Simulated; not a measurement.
Born–Oppenheimer molecular dynamics of BBrH$_{4}$O (7 atoms, charge 0, multiplicity 1). It starts at the highest image of a converged band. Of that band: The profile has 2 maxima (images 2, 5) with wells between them (image 3): this band takes more than one step, which may be the mechanism or a detour left from its start path. A vibrational analysis at the climbing image gives one clearly imaginary mode, 907i cm⁻¹: a first-order saddle point.

The calculation used an electronic-structure code, RKS PBE0/def2-SVP.

```json
{
  "ensemble": "NVE (velocity Verlet)",
  "time step": "0.5 fs",
  "steps asked": "200",
  "starting velocities drawn for": "100 K",
  "seed": "10264"
}
```

First frame:

```xyz
7
Properties=species:S:1:pos:R:3
B 0.051 -0.325 -0.081
H 0.113 -0.168 1.132
O 1.182 -0.548 -0.773
H 1.633 -1.351 -1.022
H -1.018 -0.216 -0.648
Br -0.103 3.083 1.623
H 0.000 1.657 1.589
```

Q: What does the run give?

A: All steps were run.

* steps done: 200
* time covered: 100 fs
* mean temperature over the second half: 548 K
* spread of the potential energy over the second half: 14.6 meV per atom
* mean potential energy of the second half above the start: -41.4 meV per atom

The conserved energy stayed within 0.11 meV per atom of its start (net change -0.027 meV per atom), so the integration is sound. The kinetic energy rose, since the run started high on the potential surface and went downhill. It ends in pieces (BH3O + BrH), so much of that is their flight and rotation, not heat. A run of 0.1 ps of so small a system gives no equilibrium averages. The orbitals stay closed-shell, which can raise the energy where a bond breaks towards radicals; this wasn't checked here.

Q: What happens to the structure?

A: Between its relaxed ends the band would form B1–Br6, H2–H7 and break B1–H2, Br6–H7. These pairs go: B1–Br6 3.81 → 3.89 Å, H2–H7 1.89 → 2.57 Å, B1–H2 1.22 → 1.23 Å, Br6–H7 1.43 → 1.43 Å. In the last frame they stand as before the step (other bonds may differ from the relaxed reactants and products). It ends as BH3O + BrH. Pairs count as bonded within 1.25 times the sum of covalent radii (0.12 Å more for H–H). Another seed would give other details.

Q: How do temperature and energy run in time?

A: 
| time (fs) | T (K) | potential energy less start (eV) | conserved less start (meV/atom) |
| --- | --- | --- | --- |
| 0 | 100 | 0.000 | 0.00 |
| 5 | 58 | 0.027 | 0.04 |
| 10 | 52 | 0.031 | 0.07 |
| 15 | 90 | 0.007 | 0.05 |
| 20 | 195 | -0.061 | 0.03 |
| 25 | 634 | -0.345 | 0.02 |
| 30 | 936 | -0.541 | -0.06 |
| 35 | 431 | -0.214 | 0.07 |
| 40 | 309 | -0.135 | 0.04 |
| 45 | 487 | -0.250 | 0.02 |
| 50 | 622 | -0.337 | -0.01 |
| 55 | 727 | -0.405 | -0.05 |
| 60 | 417 | -0.205 | 0.01 |
| 65 | 299 | -0.128 | 0.06 |
| 70 | 697 | -0.386 | 0.00 |
| 75 | 637 | -0.347 | 0.02 |
| 80 | 503 | -0.260 | 0.03 |
| 85 | 623 | -0.339 | -0.05 |
| 90 | 361 | -0.169 | 0.02 |
| 95 | 450 | -0.226 | 0.05 |
| 100 | 853 | -0.487 | -0.03 |

Time of the run: 5 min on 1 thread of Intel(R) Xeon(R) 6975P-C (Granite Rapids) (shared host), peak memory 0.18 GiB.
